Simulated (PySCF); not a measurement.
**`C[S][Ag]<-[P](C)(C)C`, C4H12AgPS: shieldings with and without spin–orbit coupling**

Bonds: Ag1-P2, Ag1-S15, P2-C3, P2-C4, P2-C5, S15-C16. C3 carries H6, H7, H8; C4 carries H9, H10, H11; C5 carries H12, H13, H14; C16 carries H17, H18, H19.

Method: GIAO shieldings at PBE0/pcSseg-1 (x2c-TZVPall-2c with s functions decontracted on Ag), no solvent, Gaussian nuclear model, structure from PBE0-D3(BJ)/def2-SVP; PySCF integrals, density fitting.

Equivalent atoms are averaged.

Isotropic shieldings, scalar-relativistic X2C:
```tsv
atoms	σ (ppm)
Ag1	3236
C3/C4/C5	167.7
C16	169.9
H6/H7/H8/H9/H10/H11/H12/H13/H14	30.03
H17/H18/H19	29.23
```

Q: Give the shieldings of the two-component calculation and the changes.

A: 
```csv
atoms,place against the nearest atom past Zn,spin change,"σ, full (ppm)"
Ag1,itself,+697,3933
C3/C4/C5,2 bonds away,+0.9,168.6
C16,2 bonds away,+3.1,173.0
H6/H7/H8/H9/H10/H11/H12/H13/H14,3 bonds away,-0.01,30.01
H17/H18/H19,3 bonds away,-0.04,29.19
```

Spin change: spin–orbit X2C less spin-free X2C; at a heavy nucleus it also holds the spin-dependent field terms, which shield all compounds of the element alike (a few ppm at F already). Among H and C the largest spin change is at C16 (2 bonds away): shielded by 3.1 ppm, so its chemical shift falls against a spin-free estimate.

Q: How much does spin–orbit coupling lower the total energy, and what happens to the HOMO–LUMO gap?

A: With screened-nuclear spin–orbit coupling the energy falls by 15.0 eV, nearly all of it in the cores of the heavy atoms; the gap stays at 4.56 eV.

Cost: of two timed runs behind this (inputs of 19 atoms), the shorter took 2.5 min of wall time and the longer 8.9 min, on one thread of Arm Neoverse V1. The hosts were shared with other jobs, which can slow a run.
